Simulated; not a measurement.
Results of a calculation; reference values are marked as such.
All-electron atom: Sb III in [Kr] 4d9.5 5s2 5p1 6s0.5 (fractional occupations, a model configuration). Code: a radial shooting solver on a logarithmic mesh with Libxc functionals. Model: Dirac Kohn-Sham, BLYP, spin-unpolarised, spherical densities, point nucleus; open shells fill j = l - 1/2 first.

Radial electron density D(r) = 4 pi r^2 rho(r):

r (bohr),D(r) (e/bohr)
0.001555,3.652
0.002108,6.069
0.002857,9.883
0.003872,15.67
0.005247,23.94
0.007111,34.82
0.009638,47.41
0.01317,59.44
0.01784,66.25
0.02418,65.35
0.03278,59.54
0.04442,58.87
0.0602,70.65
0.08159,83.83
0.1106,77.77
0.1499,60.90
0.2031,63.40
0.2752,69.08
0.373,44.78
0.5056,22.58
0.6852,24.35
0.9286,20.89
1.258,9.978
1.719,4.000
2.33,1.751
3.158,0.5817
4.28,0.2249
5.8,0.09193
7.861,0.01391
10.65,0.0004776

D(r) has 4 maxima, at r = 0.0200, 0.0877, 0.256, 0.742 bohr, and minima at 0.0394, 0.168, 0.548 bohr, inside which lie 2.04, 11.16, 28.96 electrons.

The run behind this needed 0.12 s of wall time on one thread (processor not recorded).
